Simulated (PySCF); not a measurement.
Al2(mu-F)2(F)4 (Al2F6), SMILES [F][Al]([F])[F].[F][Al]([F])[F] (of the two monomers; the molecule is their bridged dimer), neutral, multiplicity 1.

Coordinates come from a B3LYP-D3(BJ)/def2-SVP optimisation. The isomer is the one that the SMILES or the coordinates give; other isomers of the formula were not compared.

Computed with PBE/def2-TZVP in PySCF.

Gas-phase values at a fixed geometry.

Computed frontier levels, gap, dipole moment and polarisability:
| Property | Value |
|---|---|
| highest occupied level | -9.86 eV |
| lowest empty level | -2.28 eV |
| orbital gap | 7.58 eV |
| dipole moment | 0.00 D |
| quadrupole, principal values (traceless, Buckingham form, about the centre of nuclear charge) | -7.71, -4.48, 12.19 D·Å |
| mean static polarisability | 38.9 bohr³ (5.77 Å³) |
| polarisability, principal values | 34.1, 39.4, 43.3 bohr³ |
